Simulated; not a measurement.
Isolated molecules relaxed with PBE0-D4/def2-TZVP; ΔE leaves out vibrations. CCSD(T)/CBS adds triple-zeta CCSD(T) − MP2 to the extrapolated MP2 energy (def2 sets, frozen cores). Functionals use def2-TZVPP. def2 core potentials past Kr. For Sn, Ti outer-core shells are correlated without core-valence functions, which leaves a few kJ/mol of doubt a bond. Scalar relativity is left out up to krypton. Each species was taken in one conformer, which may not be the lowest.

`[Cl][Sn][Cl]` + `CC1=CC(C)=[O+][Ti-]([OH])([OH])([OH])[O]1` → `CC1=CC(C)=[O+][Sn-]([Cl])[O]1` + `[OH][Ti]([OH])([OH])[Cl]`  (redistribution)

`[Cl][Sn][Cl]`:

Cartesian coordinates in Å:
```
Cl -0.127 1.830 -0.312
Sn -0.214 -0.134 0.998
Cl 0.340 -1.696 -0.686
```

`CC1=CC(C)=[O+][Ti-]([OH])([OH])([OH])[O]1`:

```xyz
21

C     1.797   -2.335   -0.432
C     0.941   -1.122   -0.239
C     1.536    0.138   -0.078
C     0.779    1.286    0.083
C     1.430    2.623    0.221
O    -0.497    1.295    0.124
Ti   -1.931   -0.049    0.155
O    -2.718   -1.079   -1.134
O    -3.210    1.225    0.049
O    -2.099   -0.709    1.828
O    -0.304   -1.307   -0.242
H     1.546   -2.801   -1.388
H     1.562   -3.060    0.350
H     2.860   -2.104   -0.410
H     2.613    0.218   -0.099
H     1.063    3.281   -0.571
H     2.515    2.561    0.172
H     1.129    3.069    1.171
H    -2.247   -1.874   -1.398
H    -3.945    1.190   -0.565
H    -2.821   -0.445    2.403
```

`CC1=CC(C)=[O+][Sn-]([Cl])[O]1`:

Z-matrix (Å, degrees):
```
C
C 1 1.494
H 1 1.093 2 108.5
H 1 1.088 2 112.6 3 121.2
H 1 1.092 2 109.3 3 -116.4
C 2 1.395 1 119.5 3 -116.4
O 2 1.273 1 114.9 3 64.1
C 6 1.395 2 125.7 1 -176.7
H 6 1.080 2 117.1 1 0.6
Sn 7 2.139 2 126.8 1 -164.4
C 8 1.494 6 119.5 2 176.6
O 8 1.273 6 125.6 2 -2.9
Cl 10 2.405 7 91.4 2 68.0
H 11 1.088 8 112.6 6 -4.9
H 11 1.093 8 108.5 6 116.3
H 11 1.092 8 109.3 6 -127.2
```

`[OH][Ti]([OH])([OH])[Cl]`:

```xyz
8

O     1.489    0.449   -0.708
Ti   -0.057   -0.206   -0.116
O     0.284   -1.362    1.201
O    -1.117    1.088    0.496
Cl   -1.087   -1.210   -1.807
H     1.809    0.741   -1.562
H    -0.218   -1.545    1.998
H    -1.102    2.045    0.499
```

```csv
level,ΔE (kcal/mol)
revPBE-D4,-4.5
BHLYP-D4,-4.0
ωB97X-V,-5.5
CCSD(T)/def2-TZVPP,-3.3
```

Task: What does CCSD(T)/CBS give? (Best estimate.)

Result: the program gave: -4.0 kcal/mol. The listed levels differ from it by -0.5, 0.0, -1.5, 0.7 kcal/mol.

Largest T1 diagnostic among the species: 0.024, so the coupled-cluster value is less sure than usual.

In def2-TZVPP, CCSD(T) changes the Hartree–Fock value by −0.8 kcal/mol (the triples alone add −0.5 kcal/mol) and MP2 changes it by −3.8 kcal/mol. Leaving LDA and LC-ωPBE aside and taking each functional with its dispersion term where it has one, the values, not all of them listed here, spread over 1.9 kcal/mol, from ωB97X-V to B97M-V. The D4 term adds −0.8 kcal/mol with B3LYP and −0.3 kcal/mol with PBE0; it sums over pairs of atoms, weighted by their polarisabilities, and B3LYP, whose exchange is more repulsive, gets the larger term.

B3LYP here is the variant with VWN-RPA as its local correlation; programs differ in this.

CCSD(T)/CBS has its own doubt, a few kJ/mol and more with outer-core shells, so smaller differences from it don't rank the levels.

Wall times of runs on species here (3 to 21 atoms): revPBE-D4/def2-TZVPP single point (4 runs), 1.1 to 6 s each on 2 to 5 threads, plus one NVIDIA H100 GPU for 2 of the runs; PBE0-D4/def2-TZVPP single point (4 runs), 1.5 to 6.5 s each on 2 to 5 threads, plus one NVIDIA H100 GPU for 2 of the runs; B97M-V/def2-TZVPP single point (4 runs), 4.9 to 9.5 s each on 2 to 5 threads, plus one NVIDIA H100 GPU for 2 of the runs; wB97X-V/def2-TZVPP single point (4 runs), 3.8 to 11 s each on 2 to 5 threads, plus one NVIDIA H100 GPU for 2 of the runs; PBE0-D4/def2-TZVP relaxation (4 runs), 7.5 s to 1.8 min each on 2 to 5 threads, plus one NVIDIA H100 GPU for 2 of the runs; PBE0-D4/def2-TZVP vibrational analysis (2 runs), 18 s to 2.2 min each on 2 to 4 threads. They ran on AMD EPYC 7R13 or Arm Neoverse V1 (where recorded). Some hosts and some GPUs were shared, so the times are rough. The program was a development build.
